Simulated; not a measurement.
Neutral darmstadtium inside a hard spherical wall (all orbitals vanish at R), configuration held at [Rn] 5f14 6d9 7s1 and not refilled when levels cross. Method: scalar-relativistic Kohn-Sham, PBEsol, spin-unpolarised, spherical densities, finite nucleus; Fermi nuclear charge, rms radius 6.05 fm (estimated from 0.836 A^(1/3) + 0.57 fm); computed with a radial shooting solver on a logarithmic mesh with Libxc functionals. Eigenvalues in eV, with the zero of energy where the potential of the charges vanishes at infinity; a dash marks a level that is unbound or too diffuse for the functional's potential to be trusted. A positive occupied level is held by the wall or, in an anion where self-interaction has pushed it up, behind a barrier. The pressure on the wall is -dE/dV.

R (bohr)  E (hartree)  kinetic (hartree)    e(5f)    e(6p)   e(7s)   e(6d)  e(7p, empty)  e(7d, empty)  pressure (GPa)
free      -44664.3667          58182.483  -55.671  -52.741  -8.012  -5.741             -             -               0
15        -44664.3667          58182.483  -55.671  -52.741  -8.012  -5.741        -0.785         1.509        < 0.0001
10        -44664.3666          58182.484  -55.664  -52.733  -8.007  -5.734        -0.633         3.149         0.00240
8         -44664.3655          58182.496  -55.591  -52.663  -7.951  -5.672        -0.243         5.159          0.0623
6         -44664.3459          58182.649  -54.921  -52.020  -7.399  -5.103         1.461        10.592            1.96
5         -44664.2760          58183.093  -53.440  -50.627  -6.071  -3.855         4.363        17.458            12.7
3.5       -44663.3928          58187.428  -44.363  -42.503   4.192   4.188        22.453        49.718             316
3         -44662.0074          58193.529  -36.048  -35.366  16.364  12.376        41.991        78.990            1130
2.5       -44658.0429          58210.380  -20.386  -21.798  45.064  29.737        84.675        136.63            4990

Timing: 9 timed runs behind this took 0.13 to 0.15 s of wall time each (median 0.14 s), on one thread (processor not recorded).
